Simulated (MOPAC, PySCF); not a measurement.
CH3BO3, SMILES `OB(O)C=O`, neutral singlet in the gas phase. 

Cartesian coordinates (Å):
```xyz
8

O      1.4263    -1.2685    -0.7447
C      1.1529    -0.4159     0.0775
B     -0.3213     0.2210     0.0956
O     -1.2197    -0.2202    -0.8175
O     -0.6182     1.1712     1.0149
H      1.9276    -0.0908     0.8035
H     -0.8243    -0.8968    -1.3860
H     -1.5234     1.5000     0.9566
```
Charge 0, multiplicity 1.

All levels are single points at this geometry (B3LYP-D3(BJ)/def2-TZVP); Pople sets use spherical d functions. Orbital energies aren't observables, and empty levels follow the basis.

```tsv
level	HOMO (eV)	LUMO (eV)	gap (eV)	dipole (D)	vertical IE, Delta-SCF (eV)
B3LYP-D3(BJ)/def2-TZVP in PySCF	-7.24	-2.27	4.97	1.69	10.07
M06-2X/def2-TZVP in PySCF	-9.07	-0.91	8.16	1.68	10.28
PBE-D3(BJ)/def2-TZVP in PySCF	-5.83	-3.10	2.73	1.66	9.74
B3LYP/3-21G in PySCF	-6.52	-1.52	5.00	1.61	–
B3LYP/6-311+G** in PySCF	-7.32	-2.39	4.93	1.73	–
B3LYP/6-31G* in PySCF	-6.81	-1.76	5.05	1.68	9.83
BP86/6-31G* in PySCF	-5.51	-2.70	2.81	1.69	–
M06-2X/6-31G* in PySCF	-8.69	-0.43	8.26	1.66	–
PBE/6-31G* in PySCF	-5.38	-2.61	2.77	1.68	9.47
HF/6-31G* in PySCF	-11.33	2.59	13.92	1.80	8.98
HF/STO-3G in PySCF	-8.46	6.59	15.05	1.20	–
AM1 in MOPAC	-10.49	0.37	10.86	1.22	–
PM3 in MOPAC	-10.42	0.02	10.44	1.45	–
```
